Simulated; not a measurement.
**Energy profile**

The step: C₂H₇AlO₂ ([CH3][O][Al]([CH3])[OH]) → C₂H₅AlO ([CH3][Al]1[CH2][O]1) + H₂O (still joined by a long Al–O bond); bonds formed: Al1–C4, O2–H5; bonds broken: C4–H5; bonds weakened to dative contacts: Al1–O2 (atoms numbered as in the saddle structure below).

Al1  (-0.202, -0.173, -0.110)
O2  (1.641, -0.151, -0.588)
O3  (-0.957, 1.070, -1.019)
C4  (-0.060, 1.803, -0.105)
H5  (1.340, 0.862, -0.249)
C6  (-0.803, -1.786, 0.765)
H7  (1.901, -0.146, -1.516)
H8  (0.532, 2.545, -0.656)
H9  (-0.615, 2.336, 0.672)
H10  (-0.130, -2.080, 1.574)
H11  (-0.841, -2.617, 0.054)
H12  (-1.806, -1.662, 1.180)
(Å)

Electronic energies by CCSD(T) at an estimated basis limit (MP2 extrapolated from triple and quadruple zeta, plus CCSD(T) − MP2 in triple zeta), on PBE0-D4/def2-TZVP structures; C₂H₇AlO₂, closed shell; no counterpoise correction. Computed with an electronic-structure code (basis: def2-TZVPP and def2-QZVPP); correlated methods freeze the cores. Extrapolation: Hartree–Fock as exp(−7.88 √X), correlation as X^−2.97.

(1) Give the profile in kcal/mol, counted from the start structure. (To be estimated.)

No T1 diagnostic of these runs exceeds 0.015.

Answers

(1) The calculation gives:
| point | kcal/mol |
| --- | --- |
| start structure | 0.00 |
| saddle | 71.91 |
| end structure | 62.53 |
| separated: C₂H₅AlO (linked as [CH3][Al]1[CH2][O]1; Al1, O3, C4, C6, H8, H9, H10, H11, H12; singlet) + H₂O (O2, H5, H7; singlet) | 85.03 |

For scale, one of the runs: CCSD(T)/def2-TZVPP, 264 basis functions, launched by `dft run in.yaml --threads 8 --pin off --events-out ev --progress --plain --max-ram 19148MiB`. Time: 24 s of wall clock on 8 CPU threads of an Intel Xeon 6975P-C; the host was shared. Peak host memory: 7.1 GiB.
